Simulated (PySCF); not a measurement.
C₆H₉NS.
Cartesian coordinates in Å at the GFN2-xTB level; atoms count from 1:
```
atom  x, y, z in Å
C1    -2.2845   -0.4940    2.2886
C2    -1.9802   -0.1995    1.1692
C3    -1.5600    0.1300   -0.1789
N4    -0.1210    0.0090   -0.3304
C5     0.4491   -1.2874   -0.0490
C6     0.6322    1.0588   -0.6894
C7     2.1095    0.8475   -0.7905
S8    -0.0044    2.5418   -1.0320
H9    -2.5775   -0.7299    3.2680
H10   -1.8282    1.1678   -0.4061
H11   -2.0630   -0.5338   -0.8941
H12    0.9690   -1.6863   -0.9238
H13    1.1549   -1.2384    0.7836
H14   -0.3520   -1.9696    0.2264
H15    2.3436    0.0859   -1.5345
H16    2.5814    1.7811   -1.0831
H17    2.5239    0.5290    0.1662
```

Theory: wB97X-D/def2-SVPD in PySCF (dipole) on a GFN2-xTB geometry, gas phase.

Masses are those of the commonest isotopes; rigid-rotor values at the optimised geometry. The values belong to one conformer with, in the numbering `[CH:1]#[C:2][CH2:3][N:4]([CH3:5])[C:6]([CH3:7])=[S:8]`, C2–C3–N4–C5 59°, C3–N4–C6–C7 179°.

(1) What are A, B and C (MHz)?

(2) Classify the top.

(3) Is it planar, by Δ = Ic − Ia − Ib?

(4) Give the other two planar moments, Paa and Pbb, and the rms extents of the mass along the axes.

(5) List the rotational levels J(Ka,Kc) to J = 3 (MHz).

(6) Which lines would a microwave search look for?

Results:

(1) Ia = 190.55, Ib = 427.13, Ic = 556.77 u·Å²; 505379 MHz·u·Å²/I gives A = 2652, B = 1183, C = 907.7 MHz.

(2) An asymmetric top. Ray's parameter κ = (2B − A − C)/(A − C) = -0.684; −1 is the prolate and +1 the oblate limit.

(3) Not planar: Δ = Ic − Ia − Ib = -60.90 u·Å². For a rigid frame Δ = −2 Σ m c², so Σ m c² = 30.45 u·Å² lies off the ab plane: 10.30 from hydrogen and 20.15 from heavier atoms. The atom farthest from that plane is 1.82 Å away.

(4) Paa = Σ m a² = (Ib + Ic − Ia)/2 = 396.68 and Pbb = Σ m b² = (Ia + Ic − Ib)/2 = 160.10 u·Å². With the mass M = 127.05 u, the rms extents √(P/M) along a, b and c are 1.77, 1.12, 0.49 Å.

(5) Above 0(0,0):
J = 1: 1(0,1) 2091, 1(1,1) 3560, 1(1,0) 3835
J = 2: 2(0,2) 6237, 2(1,2) 7466, 2(1,1) 8293, 2(2,1) 12700, 2(2,0) 12735
J = 3: 3(0,3) 12373, 3(1,3) 13305, 3(1,2) 14955, 3(2,2) 18973, 3(2,1) 19145, 3(3,1) 27027, 3(3,0) 27030

(6) The dipole components are |μa| = 2.51 D, |μb| = 4.14 D, |μc| = 0.42 D. The squared components, which scale the intensities, stand as 0.37 : 1.00 : 0.01 (a : b : c). Some lines, for components of 0.1 D or more:

```json
{"type": "a", "branch": "Q", "J(Ka,Kc)": "2(1,1) ← 2(1,2)", "MHz": "827", "lower level (cm⁻¹)": "0.249"}
{"type": "c", "branch": "Q", "J(Ka,Kc)": "3(1,3) ← 3(0,3)", "MHz": "932", "lower level (cm⁻¹)": "0.413"}
{"type": "c", "branch": "Q", "J(Ka,Kc)": "2(1,2) ← 2(0,2)", "MHz": "1229", "lower level (cm⁻¹)": "0.208"}
{"type": "b", "branch": "Q", "J(Ka,Kc)": "1(1,0) ← 1(0,1)", "MHz": "1745", "lower level (cm⁻¹)": "0.070"}
{"type": "a", "branch": "R", "J(Ka,Kc)": "1(0,1) ← 0(0,0)", "MHz": "2091", "lower level (cm⁻¹)": "0.000"}
{"type": "b", "branch": "Q", "J(Ka,Kc)": "3(1,2) ← 3(0,3)", "MHz": "2582", "lower level (cm⁻¹)": "0.413"}
{"type": "b", "branch": "R", "J(Ka,Kc)": "2(0,2) ← 1(1,1)", "MHz": "2677", "lower level (cm⁻¹)": "0.119"}
{"type": "a", "branch": "R", "J(Ka,Kc)": "2(1,2) ← 1(1,1)", "MHz": "3906", "lower level (cm⁻¹)": "0.119"}
{"type": "b", "branch": "Q", "J(Ka,Kc)": "3(2,1) ← 3(1,2)", "MHz": "4190", "lower level (cm⁻¹)": "0.499"}
{"type": "b", "branch": "Q", "J(Ka,Kc)": "2(2,0) ← 2(1,1)", "MHz": "4442", "lower level (cm⁻¹)": "0.277"}
{"type": "a", "branch": "R", "J(Ka,Kc)": "2(1,1) ← 1(1,0)", "MHz": "4457", "lower level (cm⁻¹)": "0.128"}
{"type": "b", "branch": "Q", "J(Ka,Kc)": "2(2,1) ← 2(1,2)", "MHz": "5234", "lower level (cm⁻¹)": "0.249"}
{"type": "b", "branch": "R", "J(Ka,Kc)": "2(1,2) ← 1(0,1)", "MHz": "5375", "lower level (cm⁻¹)": "0.070"}
{"type": "b", "branch": "Q", "J(Ka,Kc)": "3(2,2) ← 3(1,3)", "MHz": "5668", "lower level (cm⁻¹)": "0.444"}
{"type": "a", "branch": "R", "J(Ka,Kc)": "3(1,3) ← 2(1,2)", "MHz": "5839", "lower level (cm⁻¹)": "0.249"}
{"type": "a", "branch": "R", "J(Ka,Kc)": "3(0,3) ← 2(0,2)", "MHz": "6135", "lower level (cm⁻¹)": "0.208"}
{"type": "c", "branch": "R", "J(Ka,Kc)": "2(1,1) ← 1(0,1)", "MHz": "6202", "lower level (cm⁻¹)": "0.070"}
{"type": "c", "branch": "Q", "J(Ka,Kc)": "3(3,1) ← 3(2,1)", "MHz": "7882", "lower level (cm⁻¹)": "0.639"}
{"type": "b", "branch": "Q", "J(Ka,Kc)": "3(3,0) ← 3(2,1)", "MHz": "7885", "lower level (cm⁻¹)": "0.639"}
{"type": "c", "branch": "R", "J(Ka,Kc)": "3(1,2) ← 2(0,2)", "MHz": "8718", "lower level (cm⁻¹)": "0.208"}
{"type": "b", "branch": "R", "J(Ka,Kc)": "2(2,1) ← 1(1,0)", "MHz": "8864", "lower level (cm⁻¹)": "0.128"}
{"type": "c", "branch": "R", "J(Ka,Kc)": "2(2,1) ← 1(1,1)", "MHz": "9140", "lower level (cm⁻¹)": "0.119"}
{"type": "b", "branch": "R", "J(Ka,Kc)": "2(2,0) ← 1(1,1)", "MHz": "9175", "lower level (cm⁻¹)": "0.119"}
{"type": "b", "branch": "R", "J(Ka,Kc)": "3(2,2) ← 2(1,1)", "MHz": "10680", "lower level (cm⁻¹)": "0.277"}
{"type": "c", "branch": "R", "J(Ka,Kc)": "3(2,1) ← 2(1,1)", "MHz": "10852", "lower level (cm⁻¹)": "0.277"}
{"type": "c", "branch": "R", "J(Ka,Kc)": "3(3,1) ← 2(2,1)", "MHz": "14328", "lower level (cm⁻¹)": "0.424"}
{"type": "b", "branch": "R", "J(Ka,Kc)": "3(3,0) ← 2(2,1)", "MHz": "14330", "lower level (cm⁻¹)": "0.424"}
```

Not checked by GFN2-xTB frequencies. Constants of a rigid frame at the computed geometry: no zero-point averaging, no centrifugal distortion. A rigid rotor knows nothing of internal rotation, which can split or shift real lines. Quadrupole hyperfine structure (14N) is left out.

The run took 57 s of wall time on one thread of an Arm Neoverse V1, no GPU, shared host with 32 logical CPUs at a one-minute load of 13, and the process peaked at 1.1 GiB of memory. This is the wB97X-D/def2-SVPD job that gave the dipole, with the excitations it also computed.
